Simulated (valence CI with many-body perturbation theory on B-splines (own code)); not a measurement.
# Ts⁷⁶⁺: key properties

Level of theory: relativistic CI+MBPT: five valence electrons over a frozen Dirac-Fock core [Kr], radial functions for each j: 7 s, 7 p, 8 d, 6 f, 4 g, 1 h, with the one-electron correlation potential Σ1, the two-electron term Σ2, the three-electron term Σ3, Breit, model QED; selected CI, second order for the rest, scaled by the run's own slope (own B-spline code, finite nucleus).

The last digits are not significant, and no measured levels were compared; by estimate large intervals hold to a few tenths of a per cent, small ones and those within an open d or f shell to about a per cent. The list stops below the first excitations out of the core. Only levels of the ground parity were solved; by the run's estimate the other parity begins above the list, which can be wrong where configurations are misplaced. The start configuration was taken from a lighter ion of the sequence.

Levels are named by their leading jj configuration (3d3/2^4 stands for four electrons in 3d with j = 3/2), which in mixed levels can hold well under half, so a name can repeat and another be missing.

Rates and lifetimes use the calculated energies. Strong lines usually hold to 10 to 20 %, long lifetimes can be off by a factor of two.

Task: What is the ground level?

Result: (4d3/2^4 4d5/2) J=5/2, composition 29 % 4d⁵ ²D + 21 % 4d⁵ ²F + 21 % 4d⁵ ⁴P, g = 1.204.

Task: What is the ionisation energy?

Result: 6035.2 eV.

Task: How well does LS coupling describe the low levels?

Result: Among the lowest 10 levels the leading LS term, summed over configurations, holds 40 % on average. For single configurations the figures are 40 % in LS and 99 % in jj coupling. Terms mix most in the J = 5/2 level at 1492700 cm⁻¹, where the leading one holds 27 %.

The run behind this took 73 s on one thread of Arm Neoverse V1. The host was shared, so the time is rough.
